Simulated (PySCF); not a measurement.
The PySCF input:
```python
from pyscf import gto, scf, cc

mol = gto.M(
    atom='''
C     0.10210539    0.67520826    0.00485216
C     1.34731481    1.04507097    0.01187153
Cl   -0.73486159   -0.75123729   -0.00767688
H     2.19266263    0.35806744    0.01041576
H     1.60346329    2.09129104    0.01974902
''',
    basis='6-31g*',
    spin=1,
    verbose=4,
)

mf = scf.UHF(mol)
mf = mf.density_fit(auxbasis='def2-universal-jkfit')
mf.kernel()

mycc = cc.CCSD(mf)
mycc.kernel()
et = mycc.ccsd_t()
print('E(CCSD(T)) = %.10f' % (mycc.e_tot + et))
mf.analyze()
```

What does this run give for the MP2 correlation energy, SCF-reference dipole moment, nuclear repulsion energy?


```json
{
  "MP2 correlation energy": "-0.3525 Eh",
  "SCF-reference dipole moment": "1.23 D",
  "nuclear_repulsion_energy": "81.4374 Eh"
}
```

The nuclear repulsion energy follows from the geometry alone. The other two values belong to the UHF state on which the SCF converged, which is spin-contaminated (⟨S²⟩ = 0.95, against 0.75 for a pure doublet) and isn't shown to be the lowest.

Roughly what does it cost on one core?

roughly 30 core-seconds.
